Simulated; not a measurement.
Reactions of `O[SiH2]O[SiH2][SiH3]`.

Isolated molecules relaxed with PBE0-D4/def2-TZVP; ΔE leaves out vibrations. CCSD(T)/CBS adds triple-zeta CCSD(T) − MP2 to the extrapolated MP2 energy (def2 sets, frozen cores). For Ge, Se outer-core shells are correlated without core-valence functions, which leaves a few kJ/mol of doubt a bond. Scalar relativity is left out up to krypton. One conformer a species, not always the lowest.

Problem. Order these by ΔE at CCSD(T)/CBS, lowest first. (Best estimate.)
A. `O[SiH2]O[SiH2][SiH3]` + `O[SiH](F)F` → `O[SiH2]O[SiH2]F` + `O[SiH](F)[SiH3]`
B. `O[SiH2]O[SiH2][SiH3]` + `NC(F)=[Se]` → `F[SiH2]O[SiH2][SiH3]` + `NC(O)=[Se]`
C. `O[SiH2]O[SiH2][SiH3]` + `O[SiH](O)S` → `O[SiH2]S[SiH](O)O` + `O[SiH2][SiH3]`
D. `O[SiH2]O[SiH2][SiH3]` + `[GeH3][SiH2][GeH3]` → `[SiH3][SiH2][GeH2][SiH2][GeH3]` + `O[SiH2]O`
E. `O[SiH2]O[SiH2][SiH3]` + `ClC1=CO[SiH2]1` → `O[SiH2]O[SiH2]Cl` + `[SiH3]C1=CO[SiH2]1`
F. `O[SiH2]O[SiH2][SiH3]` + `O[SiH3]` → `[SiH3]O[SiH2][SiH3]` + `O[SiH2]O`
G. `O[SiH2]O[SiH2][SiH3]` + `C[SiH2]F` → `C[SiH](F)[SiH2]O` + `O[SiH2][SiH3]`

Solution. E (-50.9 kcal/mol), B (-21.8 kcal/mol), F (-0.4 kcal/mol), A (+3.6 kcal/mol), C (+11.6 kcal/mol), D (+14.7 kcal/mol), G (+36.2 kcal/mol).

Largest T1 diagnostic: 0.015, for `NC(F)=[Se]`.

Wall times of runs on species here (6 to 17 atoms): PBE0-D4/def2-TZVP relaxation (20 runs), 6 s to 7.6 min each on 2 to 4 threads, plus one NVIDIA H100 GPU for 2 of the runs; PBE0-D4/def2-TZVP vibrational analysis (15 runs), 22 s to 11 min each on 2 to 4 threads. They ran on various AMD EPYC, Arm Neoverse and Intel Xeon processors (where recorded). Some hosts and some GPUs were shared, and the program was a development build.
